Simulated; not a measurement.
Molecule: C3H13NSi2, charge 0, multiplicity 1. 
Geometry from a B3LYP-D3(BJ)/def2-TZVP optimisation:
SMILES: C[SiH2]N[SiH](C)C
```xyz
19

C      2.3203     1.4413     0.1864
Si     1.7905    -0.1980    -0.5454
N      0.3762    -0.8581     0.2036
Si    -1.2961    -0.4894    -0.0763
C     -2.2584    -0.7216     1.5125
C     -1.4240     1.2670    -0.7102
H      1.5400     2.1945     0.0605
H      2.5262     1.3439     1.2543
H      3.2253     1.8097    -0.3033
H      2.8841    -1.1885    -0.3796
H      1.5408     0.0033    -1.9959
H      0.5507    -1.6439     0.8145
H     -1.8867    -1.3939    -1.1024
H     -3.3228    -0.5334     1.3532
H     -2.1594    -1.7423     1.8900
H     -1.9036    -0.0395     2.2882
H     -1.0845     1.9839     0.0403
H     -2.4613     1.5034    -0.9579
H     -0.8301     1.4134    -1.6148
```
Charge 0, spin multiplicity 1.

Total electronic energies in hartree. Valence correlation only, unless marked. Spin-orbit coupling is left out. Non-relativistic unless marked X2C. CBS(X,Y): correlation extrapolated as X^-3; Hartree-Fock from the larger set. The bracket is a focal-point correction in the basis named.

```json
[
 {"level": "RI-HF/cc-pV(Q+d)Z", "program": "unnamed code", "energy (Eh)": "-753.69959"},
 {"level": "PBE0/def2-QZVPP", "program": "unnamed code", "energy (Eh)": "___"},
 {"level": "BHLYP-D4/def2-TZVPD", "program": "unnamed code + dftd4", "energy (Eh)": "-755.96858"},
 {"level": "HSE06-D4/def2-TZVPD", "program": "unnamed code + dftd4", "energy (Eh)": "-755.58152"},
 {"level": "CAM-B3LYP/def2-TZVPD", "program": "unnamed code", "energy (Eh)": "-755.97128"},
 {"level": "MP2/cc-pwCVTZ", "program": "unnamed code", "energy (Eh)": "-754.69791"},
 {"level": "CCSD/STO-3G", "program": "unnamed code", "energy (Eh)": "-745.20544"},
 {"level": "X2C-CCSD(T)/cc-pVTZ-DK", "program": "unnamed code", "energy (Eh)": "-756.06670"},
 {"level": "RI-MP2/CBS(aug-cc-pV(T+d)Z,aug-cc-pV(Q+d)Z)+[CCSD(T)-MP2]/aug-cc-pV(T+d)Z", "program": "unnamed code", "energy (Eh)": "-754.9361"}
]
```

Q: Fill in the missing entries.

A: 
- PBE0/def2-QZVPP, energy (Eh): -755.62640
